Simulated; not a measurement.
Reactions of `C=C[Si](C)(F)Cl`.

Isolated molecules relaxed with PBE0-D4/def2-TZVP; ΔE leaves out vibrations. CCSD(T)/CBS is the MP2 limit (def2-TZVPP, def2-QZVPP) plus CCSD(T) − MP2 in def2-TZVPP, frozen cores. This one scheme is used for every species. Functionals use def2-TZVPP. B3LYP here is the variant with VWN-RPA as its local correlation; programs differ in this. Elements past krypton have def2 core potentials. For In, Se, Sn outer-core shells are correlated without core-valence functions, which leaves a few kJ/mol of doubt a bond. Scalar relativity is left out up to krypton. Each species was taken in one conformer, which may not be the lowest.

```
                                                                          reaction  CCSD(T)/CBS(def2) (kcal/mol)
             `C=C[Si](C)(F)Cl` + `CB(F)[SiH3]` → `C=C[Si](F)(F)Cl` + `CB(C)[SiH3]`                          -1.0
`C=C[Si](C)(F)Cl` + `N#[C][In]([F])[F]` → `C[Si](F)(Cl)C#N` + `C=[CH][In]([F])[F]`                          -2.0
                 `C=C[Si](C)(F)Cl` + `FC=C(F)F` → `C[Si](F)(F)Cl` + `C=C/C(F)=C\F`                         -54.3
                                 `C=C[Si](C)(F)Cl` + H₂ → `C[SiH](F)Cl` + ethylene                          -2.0
   `C=C[Si](C)(F)Cl` + `[F][SnH2][CH2]Cl` → `C=C[Si](F)(Cl)Cl` + `C[CH2][SnH2][F]`                         -27.8
                                `C=C[Si](C)(F)Cl` + `BN` → `BNC=C` + `C[SiH](F)Cl`                             ?
                   `C=C[Si](C)(F)Cl` + `COC(=N)O` → `C=C[Si](C)(O)F` + `COC(=N)Cl`                             ?
                   `C=C[Si](C)(F)Cl` + `N=C[SeH]` → `C[Si](F)(Cl)[SeH]` + `C=CC=N`                             ?
                       `C=C[Si](C)(F)Cl` + `CCOC#N` → `CCO[Si](C)(F)Cl` + `C=CC#N`                         -43.4
                          `C=C[Si](C)(F)Cl` + `C#N` → `C[Si](F)(Cl)C#N` + ethylene                          -5.9
```

Question: Fill in the missing values. (Estimate.)

Answer: the program gave: `C=C[Si](C)(F)Cl` + `BN` → `BNC=C` + `C[SiH](F)Cl`: +11.5 kcal/mol; `C=C[Si](C)(F)Cl` + `COC(=N)O` → `C=C[Si](C)(O)F` + `COC(=N)Cl`: +8.9 kcal/mol; `C=C[Si](C)(F)Cl` + `N=C[SeH]` → `C[Si](F)(Cl)[SeH]` + `C=CC=N`: -17.2 kcal/mol.

Largest T1 diagnostic: 0.017, for `N#[C][In]([F])[F]`.

Wall times of runs on species here (2 to 15 atoms): PBE0-D4/def2-TZVPP single point (28 runs), 0.05 to 7.5 s each on 2 to 4 threads, plus one NVIDIA H100 GPU for 3 of the runs; MP2/def2-QZVPP single point (24 runs), 3 to 56 s each on 2 to 4 threads, plus one NVIDIA H100 GPU for 4 of the runs; PBE0-D4/def2-TZVP relaxation (28 runs), 0.15 to 83 s each on 2 to 4 threads, plus one NVIDIA H100 GPU for 4 of the runs; PBE0-D4/def2-TZVP vibrational analysis (25 runs), 0.15 s to 5.4 min each on 2 to 4 threads, plus one NVIDIA H100 GPU for one of the runs. They ran on various AMD EPYC, Arm Neoverse and Intel Xeon processors (where recorded). Some hosts and some GPUs were shared with other jobs. The program was a development build.
